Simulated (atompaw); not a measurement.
# Pseudopotential generation for Al (Z = 13): PAW (atompaw), PBE, scalar-relativistic.

atompaw 4.2.0.5 was run on this input:

```
Al 13
GGA-PBE scalarrelativistic loggrid 1500 logderivrange -11 5 401
3 3 0 0 0 0
3 1 0
0 0 0
c
v
v
v
v
2
1.35 1.15 1.30 1.00
n
n
y
0.35
n
custom rrkj gramschmidtortho sinc
3 -0.5 vpsmatchnc
0.70
1.35
0.75
1.35
1.30
PWSCFOUT
UPFDX 0.0125d0 UPFXMIN -7.d0 UPFZMESH 13.d0
END
```

Command:

```bash
atompaw < Al.input > Al.log
```

The program printed (summary file):

```
[... start of the log left out ...]
 Total energy
   Total                    :     -484.94593133319739
   Valence                  :     -177.98170901542358

 PAW parameters:
       lmax =            2
         rc =    1.3588854834762489
        irc =          982
   rc_shape =    1.1518683152072668
    rc_vloc =    1.3064502902209822
    rc_core =   0.99970569344245908
   Vloc: VPS match (norm-conservation) with l= 3;e=  -5.0000E-01
   Projector type: RRKJ pseudization + Gram-Schmidt ortho.
   Sinc^2 compensation charge shape zeroed at   1.1519E+00

 Number of basis functions     5
 No.   n  nodes  l      Energy         Cp coeff         Occ
  1    2    1    0   -0.8562781E+01  0.1000000E+01  0.2000000E+01
  2    3    2    0   -0.1088552E+01 -0.4312892E+00  0.2000000E+01
  3    2    0    1   -0.5732299E+01  0.1000000E+01  0.6000000E+01
  4    3    1    1   -0.6654303E+00  0.1087478E+01  0.0000000E+00
  5  999    0    2    0.3500000E+00  0.1000000E+01  0.0000000E+00

 Eigenvalues of overlap operator (in the basis of projectors):
    1       -1.58485064E-01
    2        7.08979474E-01
    3        2.67794081E+01
    4        1.66994649E+02
    5        3.74020879E+03

The overlap operator has at least one negative eigenvalue!
It might be not positive definite...
Program is stopping.
This probably means that your projectors are too similar
or that your PAW basis is incomplete.
Advice: try to change your input parameters (f.i. : reference energies).
```

The run stopped because the overlap operator built from these waves and projectors is not positive definite.

The run took about 0.38 s on one core of a shared server CPU.
